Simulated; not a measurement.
The mean radii <r> (bohr) of the occupied orbitals of an atom or ion are listed with their occupations. All-electron calculation, non-relativistic Kohn-Sham, r2SCAN, spin-polarised, spherical densities, point nucleus; meta-GGA in the generalised Kohn-Sham scheme. Program: a radial shooting solver on a logarithmic mesh with Libxc functionals.

orbital  occ.      <r>
1s up       1  0.01399
1s down     1  0.01399
2s up       1  0.05819
2s down     1  0.05819
2p up       3  0.04899
2p down     3  0.04899
3s up       1   0.1431
3s down     1   0.1431
3p up       3   0.1352
3p down     3   0.1352
3d up       5   0.1164
3d down     5   0.1164
4s up       1   0.2965
4s down     1   0.2965
4p up       3   0.2938
4p down     3   0.2938
4d up       5   0.2855
4d down     5   0.2855
4f up       7   0.2646
4f down     7   0.2646
5s up       1   0.5870
5s down     1   0.5872
5p up       3   0.6029
5p down     3   0.6030
5d up       5   0.6424
5d down     5   0.6423
6s up       1    1.280
6s down     1    1.268
5f up       7   0.7639
5f down     7   0.7604
6p up       3    1.406
6p down     3    1.389
6d up       5    1.926
6d down     1    1.915
7s up       1    3.516
7p up       1    4.494

Name the element and its charge. Open shells, if any, are filled with parallel spins first.

Answer. Z = 108, hassium, charge 0: Hs in [Rn] 5f14 6d6 7s1 7p1. The 1s radius gives Z: for a bare nucleus <r> = 1.5/Z, 0.01389 bohr for Z = 108, and screening makes it slightly larger (0.01399 here). The occupations add up to 108, and the charge is Z minus that.

Time and hardware: the run behind this took 0.47 s on one thread (processor not recorded).
